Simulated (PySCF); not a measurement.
Input for PySCF:
```python
from pyscf import gto, scf, mp

mol = gto.Mole()
mol.atom = '''
    Si   -0.66071676    0.06118779    0.05089248
    C     1.28483350   -0.12038824   -0.09427836
    H    -0.92510580   -1.15386917   -0.76598053
    H    -0.61261775    1.54818426    0.04226087
    H    -1.85540522   -0.06611071    0.93836651
    H     1.56233549   -1.15194564    0.11557473
    H     1.75878512    0.54673493    0.62368605
    H     1.61304188    0.14270665   -1.10073220
'''
mol.basis = '6-31g'
mol.charge = 1
mol.spin = 1
mol.verbose = 3
mol.build()

mf = scf.UHF(mol)
mf.kernel()

pt = mp.MP2(mf)
pt.kernel()
print('E(MP2) = %.10f' % pt.e_tot)
```

What does this run give for the total energy, SCF-reference HOMO energy, SCF-reference Mulliken (on the basis functions themselves) charges in atom order, MP2 correlation energy?


| Property | Result |
|---|---|
| total energy | -329.9558 Eh |
| SCF-reference HOMO energy | -17.74 eV |
| SCF-reference Mulliken (on the basis functions themselves) charges in atom order | Si1 0.91, C2 -0.76, H3 -0.01, H4 -0.01, H5 -0.03, H6 0.30, H7 0.30, H8 0.30 |
| MP2 correlation energy | -0.1466 Eh |

These values belong to the state on which the SCF converged, which isn't shown to be the lowest.
